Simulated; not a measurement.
Effect of the nuclear size on neutral oganesson, [Rn] 5f14 6d10 7s2 7p6. Method: Dirac Kohn-Sham, PBE, spin-unpolarised, spherical densities, finite nucleus; Fermi nuclear charge, rms radius 6.14 fm; computed with a radial shooting solver on a logarithmic mesh with Libxc functionals. The rms radius is varied about that value; shifts are against it.

| rms radius (fm) | total energy shift (eV) | density at nucleus (e/bohr^3) | 1s1/2 shift (meV) | 2s1/2 shift (meV) | 6s1/2 shift (meV) | 6p1/2 shift (meV) | 7s1/2 shift (meV) | 7p1/2 shift (meV) | 7p3/2 shift (meV) |
|---|---|---|---|---|---|---|---|---|---|
| 5.0615 | -1670 | 7.503e+07 | -571000 | -132000 | -766 | -149 | -135 | -18.2 | 5.28 |
| 5.8346 | -465 | 6.441e+07 | -159000 | -36600 | -213 | -41.6 | -37.4 | -5.10 | 1.48 |
| 6.1352 | 0 | 6.103e+07 | 0.000 | 0.000 | 0.000 | 0.000 | 0.000 | 0.000 | 0.000 |
| 6.5524 | 642 | 5.686e+07 | 220000 | 50600 | 294 | 57.6 | 51.6 | 7.07 | -2.05 |
| 7.3009 | 1790 | 5.061e+07 | 613000 | 141000 | 817 | 161 | 143 | 19.7 | -5.71 |

Slopes of the eigenvalues against <r^2> in GHz/fm^2, as finite differences over the two radii next to the reference (eigenvalue slopes, not the field-shift constants of lines): 1s1/2 1.03e+07, 2s1/2 2370000, 6s1/2 13800, 6p1/2 2700, 7s1/2 2420, 7p1/2 331, 7p3/2 -95.8.

Time and hardware: 5 timed runs behind this took 0.22 s of wall time each, on one thread (processor not recorded).
